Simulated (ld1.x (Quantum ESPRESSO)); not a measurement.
The numbers below are computed, except where a source is named.
Pseudopotentials across the periodic table

Generated with ld1.x 7.5 (TM, RRKJ, ultrasoft, PAW), atompaw 4.2 or ONCVPSP 4.0.1. The cutoff is in Ry: for ld1.x and atompaw files where the sum of valence levels is converged to 10 mRy in a Bessel basis, for ONCV files where the hardest occupied wave has 1 mHa per electron of residual kinetic energy. The error is the largest all-electron minus pseudo excitation energy over each file’s own four to seven test configurations (ionisations up to +4, promotions, holes and added fractions of an electron), all of which were solved. The labels leave out finer settings (local radius, basis sizes, second energies), which also bear on the numbers. Spin-polarised tests are not counted. The rows are a selection from randomly drawn settings: files with unsolved tests, undetermined cutoffs or missed reference levels are left out.

A true bound ghost makes a file unfit for plane-wave use even where its test errors are small: the radial tests pick states by their node count and pass the ghost by.

```csv
element,potential,cutoff (Ry),largest error (meV),bound ghosts
Sn,"TM, LDA (PZ), fully relativistic, rc 2.00/2.65/1.55 (spd), local s, core correction yes, reference 4d10 5s2 5p2",90,-345,none
Sb,"TM semilocal, PBE, scalar-relativistic, rc 1.60/1.85/1.25 (spd), local p, core correction no, reference 4d10 5s2 5p2",100,-157,none
Cm,"TM semilocal, LDA (PZ), scalar-relativistic, rc 3.20/4.05/4.10/1.40 (spdf), local p, core correction no, reference 5f7 6d1 7s2 7p0",140,-510,none
```

Question: Fill in the row for Ir: RRKJ, revPBE, scalar-relativistic, rc 2.20/1.45/2.15 (spd), local smoothed, core correction yes, reference 5p6 5d7.5 6s1.5 6p0.

Answer: cutoff 70 Ry, largest error -31 meV, bound ghosts: s.

Question: Fill in the row for S: RRKJ, LDA (PZ), scalar-relativistic, rc 1.25/1.15 (sp), local s, core correction yes, reference 3s1.5 3p4.5.

Answer: cutoff 90 Ry, largest error +72 meV, bound ghosts: none.

Question: Fill in the row for Os: TM, PBE, scalar-relativistic, rc 1.40/1.80/2.05 (spd), local s, core correction yes, reference 5s2 5p6 5d5 6s0 6p0.

Answer: cutoff 80 Ry, largest error +2604 meV, bound ghosts: none.

Timing: 6 timed runs behind this took 1.2 to 3.2 s of wall time each (median 2 s), on one thread (processor not recorded).
